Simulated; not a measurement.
**Ring closure by c–h transfer**

Start structure (CH3BClFO, singlet), relaxed at PBE0-D4/def2-TZVP:

```
8
angstrom
B 0.1017 -1.2358 -0.3258
F 0.3926 -0.9172 -1.5808
O -0.1378 -0.3135 0.6089
C -0.1015 1.0794 0.3380
H 0.1474 1.2836 -0.7045
Cl 0.0332 -2.9337 0.1066
H -1.0807 1.5005 0.5692
H 0.6451 1.5367 0.9883
```

The step: CH₃BClFO ([CH3][O][B]([F])[Cl]) → CH₂BClO ([Cl][B]1[CH2][O]1) + HF; bonds formed: B1–C4, F2–H5; bonds broken: B1–F2, C4–H5. Basis: def2-TZVPP and def2-QZVPP; cores frozen in the correlated methods. Extrapolation: Hartree–Fock as exp(−7.88 √X), correlation as X^−2.97. Energies below are by CCSD(T) at an estimated basis limit (MP2 extrapolated from triple and quadruple zeta, plus CCSD(T) − MP2 in triple zeta).

Task: What are the electronic barrier and the energy of the step, from the start structure to the end structure? (To be estimated.)

Result: By the calculation: Barrier 389.8 kJ/mol; step energy 296.3 kJ/mol (uphill); reverse barrier, their difference, 93.5 kJ/mol. Barrier and step energy count from the start structure, the reverse barrier from the end structure.

The saddle point: One imaginary mode of 1016i cm⁻¹.
| pair | start (Å) | saddle (Å) | end (Å) |
| --- | --- | --- | --- |
| B1–C4 | 2.42 | 1.60 | 1.50 |
| F2–H5 | 2.38 | 1.09 | 0.93 |
| B1–F2 | 1.33 | 1.69 | 3.55 |
| C4–H5 | 1.09 | 1.58 | 3.54 |

Zero-point energy (harmonic, PBE0-D4): ZPE is 134.5 kJ/mol at the start and 118.4 kJ/mol at the saddle, so the barrier goes from 389.8 to 373.6 kJ/mol.

No T1 diagnostic of these runs exceeds 0.013.

Labels in which every atom is bracketed show which atoms are joined, not bond orders.

For scale, one of the runs: CCSD(T)/def2-TZVPP, 208 basis functions (an equivalent command: `dft run in.yaml --threads 4`). Hardware: 4 CPU threads, shared host. Wall time 55 s; peak host memory 3 GiB.
